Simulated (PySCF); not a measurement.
# Polarisability as a sum over states

C₅H₅FP₂.
Numbering: `[CH3:1][c:2]1[cH:3][p:4][c:5]([F:6])[cH:7][p:8]1` (hydrogens: H9, H10, H11 on C1; H12 on C3; H13 on C7)

Structure used (GFN2-xTB), in Å, numbered top down from 1:
```xyz
13
C5H5FP2 angstrom
C     -2.1627    0.0968    0.5637
C     -0.7057    0.0387    0.1887
C     -0.3736   -0.5740   -0.9972
P      1.1639   -0.8403   -1.7564
C      2.2209   -0.1006   -0.5825
F      3.5347   -0.1637   -0.9297
C      1.9421    0.5180    0.6048
P      0.3915    0.7714    1.3396
H     -2.2999    0.6292    1.5032
H     -2.7374    0.6043   -0.2107
H     -2.5660   -0.9098    0.6740
H     -1.2044   -0.9696   -1.5760
H      2.7921    0.8999    1.1608
```

Theory: TDDFT wB97X-D/def2-SVPD, vertical, gas phase, core orbitals frozen in the response (PySCF).

Computed singlets:

| state | E (eV) | f |
| --- | --- | --- |
| S1 | 4.10 | 0.088 |
| S2 | 4.49 | 0.101 |
| S3 | 4.64 | 0.019 |
| S4 | 4.94 | 0.0061 |
| S5 | 5.37 | 0.267 |
| S6 | 5.63 | 0.0001 |
| S7 | 5.98 | 0.0011 |
| S8 | 6.01 | 0.0003 |

Problem. How much of the mean static polarisability do these states give, one by one?

Solution. Each state adds f / ΔE² (ΔE in hartree, 27.2114 eV).

```csv
state,f/ΔE² (au),running sum (au),running share of α (%)
S1,3.86,3.86,3.6
S2,3.70,7.55,7.0
S3,0.65,8.20,7.6
S4,0.19,8.39,7.7
S5,6.86,15.25,14.1
S6,0.00,15.25,14.1
S7,0.02,15.28,14.1
S8,0.01,15.28,14.1
```

The full response gives 108.49 au (16.08 Å³), so 93.2 au comes from the higher roots of the same equations.

Problem. By how much does the contribution of these states grow at 532 nm?

Solution. With ω = 0.0856 hartree each state's term in the mean polarisability goes from f / ΔE² to f / (ΔE² − ω²); the sum over all 8 states goes from 15.28 to 20.36 au, a rise of 5.07 au.

The largest single term belongs to S5, which also has the largest f.

A one-level model with all 42 active electrons at a single energy would need ΔE = √(N/α) = 16.9 eV to give this α, against S1 at 4.10 eV.

Hardware: an Arm Neoverse V2 with one thread, shared host with 192 logical CPUs at a one-minute load of 60. Cost: 39 s wall (grids of density and orbitals included), 0.89 GiB resident at most.
